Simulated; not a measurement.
Reactions of CH3FGe, SMILES `[CH3][Ge][F]`.

Calculated with an electronic-structure code (gas phase, PBE0-D4/def2-TZVP geometries, no zero-point term in ΔE). CCSD(T)/CBS adds triple-zeta CCSD(T) − MP2 to the extrapolated MP2 energy (def2 sets, frozen cores). This one scheme is used for every species. Functionals use def2-TZVPP. For Br, Ge outer-core shells are correlated without core-valence functions, which leaves a few kJ/mol of doubt a bond. Scalar relativity is left out up to krypton. One conformer a species, not always the lowest.

| reaction | MP2/CBS(def2) (kJ/mol) | ωB97M-V (kJ/mol) | ωB97X-V (kJ/mol) | CCSD(T)/CBS(def2) (kJ/mol) |
| --- | --- | --- | --- | --- |
| `[CH3][Ge][F]` + `OC1=C(F)C1` → `COC1=C(F)C1` + `[F][GeH]` | 104 | 91 | 87 | 96 |
| `[CH3][Ge][F]` + `CCO[SiH2]Cl` → `[F][Ge][Cl]` + `CCO[SiH2]C` | -34 | -40 | -39 | -35 |
| `[CH3][Ge][F]` + silanol → `[F][Ge][O][SiH3]` + CH₄ | -143 | -141 | -142 | -139 |
| `[CH3][Ge][F]` + `CN(C)[SiH](O)O` → `C[N](C)[Ge][F]` + `C[SiH](O)O` | -50 | -41 | -42 | -46 |
| `[CH3][Ge][F]` + `[OH][AlH][CH2]F` → `[OH][Ge][F]` + `[CH3][AlH][CH2]F` | 23 | 18 | 18 | 24 |
| `[CH3][Ge][F]` + `[ZnH][Br]` → `[CH3][Ge][Br]` + `[F][ZnH]` | 43 | 51 | 52 | 46 |
| `[CH3][Ge][F]` + H₂ → `[CH3][GeH]` + H–F | 108 | 109 | 110 | 102 |
| `[CH3][Ge][F]` + H₂O → `[OH][Ge][F]` + CH₄ | -128 | -131 | -133 | -124 |
| `[CH3][Ge][F]` + NH₃ → `[CH3][Ge][NH2]` + H–F | 29 | 45 | 47 | 34 |
| `[CH3][Ge][F]` + silanol → `[CH3][Ge][O][SiH3]` + H–F | 6 | 20 | 21 | 10 |

Largest T1 diagnostic: 0.018, for `[F][ZnH]`.

Wall-clock times of runs on species here (2 to 15 atoms): PBE0-D4/def2-TZVPP single point (26 runs), 0.05 to 6.5 s each on 2 to 4 threads, plus one NVIDIA H100 GPU for 2 of the runs; PBE0-D4/def2-TZVP vibrational analysis (22 runs), 0.15 s to 7.9 min each on 2 to 4 threads. They ran on various AMD EPYC, Arm Neoverse and Intel Xeon processors (where recorded). Some hosts and some GPUs were shared, and the program was a development build.
